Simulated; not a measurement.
C2H6F2Ge can be A, `C[C](F)(F)[GeH3]`, or B, `[CH3][GeH]([F])[CH2]F`.

Program: an electronic-structure code. Geometries: PBE0-D4/def2-TZVP. ΔE: electronic, gas phase. CCSD(T)/CBS adds triple-zeta CCSD(T) − MP2 to the extrapolated MP2 energy (def2 sets, frozen cores). Functionals use def2-TZVPP. For Ge outer-core shells are correlated without core-valence functions, which leaves a few kJ/mol of doubt a bond. Scalar relativity is left out up to krypton. One conformer a species, not always the lowest.

A:

```xyz
11

C     1.291   -0.548   -0.418
C     0.225    0.507   -0.378
F    -0.179    0.781   -1.660
F     0.770    1.672    0.100
Ge   -1.400    0.082    0.713
H     1.660   -0.748    0.589
H     2.118   -0.199   -1.040
H     0.890   -1.471   -0.840
H    -0.961   -0.166    2.163
H    -2.359    1.274    0.631
H    -2.053   -1.184    0.140
```

B:

Z-matrix (Å, degrees):
```
C
Ge 1 1.933
H 1 1.090 2 110.0
H 1 1.091 2 110.3 3 120.3
H 1 1.090 2 109.3 3 -120.1
F 2 1.749 1 106.8 3 55.5
C 2 1.969 1 112.6 3 171.2
H 2 1.541 1 115.0 3 -60.7
F 7 1.387 2 110.3 1 -31.5
H 7 1.094 2 110.1 1 -151.3
H 7 1.095 2 110.9 1 88.4
```

Which isomer does CCSD(T)/CBS put lower? Give the gap. (Estimate.)

Computed: B, by 131.7 kJ/mol.

Give E(B) − E(A) in kJ/mol with HF/def2-TZVPP, B2PLYP, CCSD(T)/def2-TZVPP, ωB97M-V, MP2/def2-TZVPP, PBE-D4, r2SCAN-D4. (Best estimate.)

Computed: HF/def2-TZVPP -135.0, B2PLYP -133.8, CCSD(T)/def2-TZVPP -131.2, ωB97M-V -124.5, MP2/def2-TZVPP -141.9, PBE-D4 -118.3, r2SCAN-D4 -121.5. None reverses the order clearly.

Largest T1 diagnostic: 0.012.

From PBE to PBE0 (25 % exact exchange), in def2-TZVPP and without D4, E(B) − E(A) moves by −3.6 kJ/mol.

Wall times of runs on species here (11 atoms): PBE-D4/def2-TZVPP single point (2 runs), 2.8 to 3.2 s each; PBE0-D4/def2-TZVPP single point (2 runs), 3.6 to 4.2 s each; r2SCAN-D4/def2-TZVPP single point (2 runs), 6 to 6.5 s each; wB97M-V/def2-TZVPP single point (2 runs), 13 to 15 s each; PBE0-D4/def2-TZVP relaxation (2 runs), 30 to 51 s each; CCSD(T)/def2-TZVPP single point (2 runs), 5.4 to 6.8 min each. They ran on 4 threads of Arm Neoverse V1 or Arm Neoverse V2. The hosts were shared with other jobs. The program was a development build.
